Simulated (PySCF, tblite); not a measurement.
Isomers of C7H9NOSi. Calculated harmonic vibrations of the isolated species, GFN2-xTB (tblite), most abundant isotopes, no scaling. The method is semi-empirical: single wavenumbers can be off by several per cent or more. Modes of hydrogen on silicon can be 10 to 20 % off. One conformer each.

Electronic energies: PBE0/pcSseg-1 single points on the GFN2-xTB geometries (PySCF, gas phase).

| SMILES | electronic energy, lowest = 0 (kcal/mol) |
| --- | --- |
| C#C[C@@H]1[SiH2]CCO[C@H]1C#N | 59.2 |
| C#CC[Si@@H]1C[C@@H](C#N)CO1 | 24.4 |
| C=C(C#N)[Si@H]1CC=C(C)O1 | 0.0 |
| N#C/C=C/C1=CC[SiH2]CO1 | 31.6 |

Task: How do GFN2-xTB zero-point energies change the relative energies?

Result: 
```json
{"SMILES": "C=C(C#N)[Si@H]1CC=C(C)O1", "ZPE (kcal/mol)": "87.6", "of it from modes above 1550 cm⁻¹": "46.3", "electronic (kcal/mol)": "0.0", "with ZPE, lowest = 0 (kcal/mol)": "0.0", "lowest mode (cm⁻¹)": "21", "rings": "1"}
{"SMILES": "C#CC[Si@@H]1C[C@@H](C#N)CO1", "ZPE (kcal/mol)": "87.8", "of it from modes above 1550 cm⁻¹": "44.6", "electronic (kcal/mol)": "24.4", "with ZPE, lowest = 0 (kcal/mol)": "24.7", "lowest mode (cm⁻¹)": "34", "rings": "1"}
{"SMILES": "N#C/C=C/C1=CC[SiH2]CO1", "ZPE (kcal/mol)": "86.1", "of it from modes above 1550 cm⁻¹": "44.5", "electronic (kcal/mol)": "31.6", "with ZPE, lowest = 0 (kcal/mol)": "30.2", "lowest mode (cm⁻¹)": "50", "rings": "1"}
{"SMILES": "C#C[C@@H]1[SiH2]CCO[C@H]1C#N", "ZPE (kcal/mol)": "86.2", "of it from modes above 1550 cm⁻¹": "43.3", "electronic (kcal/mol)": "59.2", "with ZPE, lowest = 0 (kcal/mol)": "57.8", "lowest mode (cm⁻¹)": "58", "rings": "1"}
```

The zero-point energies span 1.7 kcal/mol, from `N#C/C=C/C1=CC[SiH2]CO1` to `C#CC[Si@@H]1C[C@@H](C#N)CO1`. The order is unchanged.

Task: And how do the electronic energies of GFN2-xTB itself compare?

Result: `C=C(C#N)[Si@H]1CC=C(C)O1` 0.0; `C#CC[Si@@H]1C[C@@H](C#N)CO1` 14.3; `N#C/C=C/C1=CC[SiH2]CO1` 28.4; `C#C[C@@H]1[SiH2]CCO[C@H]1C#N` 46.9 kcal/mol, lowest = 0. Against the energies above, taken from the same isomer `C=C(C#N)[Si@H]1CC=C(C)O1`, the largest difference is 12.3 kcal/mol.

Task: What do entropy and thermal enthalpy add at 298.15 K and 1 bar (rigid rotor, harmonic oscillator, one conformer each)?

Result: 
```json
{"SMILES": "C#CC[Si@@H]1C[C@@H](C#N)CO1", "point group": "C1", "symmetry number": "1", "S (cal/(mol K))": "106.4", "H − H(0) (kcal/mol)": "7.69", "ZPE + H − H(0) − TS (kcal/mol)": "63.8"}
{"SMILES": "N#C/C=C/C1=CC[SiH2]CO1", "point group": "C1", "symmetry number": "1", "S (cal/(mol K))": "102.6", "H − H(0) (kcal/mol)": "7.42", "ZPE + H − H(0) − TS (kcal/mol)": "62.9"}
{"SMILES": "C#C[C@@H]1[SiH2]CCO[C@H]1C#N", "point group": "C1", "symmetry number": "1", "S (cal/(mol K))": "101.4", "H − H(0) (kcal/mol)": "7.44", "ZPE + H − H(0) − TS (kcal/mol)": "63.4"}
```

Not tabulated: `C=C(C#N)[Si@H]1CC=C(C)O1` (lowest mode only 21 cm⁻¹).

Wall time of the runs with 19 atoms in the input: PBE0/pcSseg-1 NMR shielding in PySCF (4 runs), 54 s to 2 min each. They ran on one thread of Arm Neoverse V1 or Intel Xeon at 2.5 GHz. The hosts were shared with other jobs, which can slow a run.
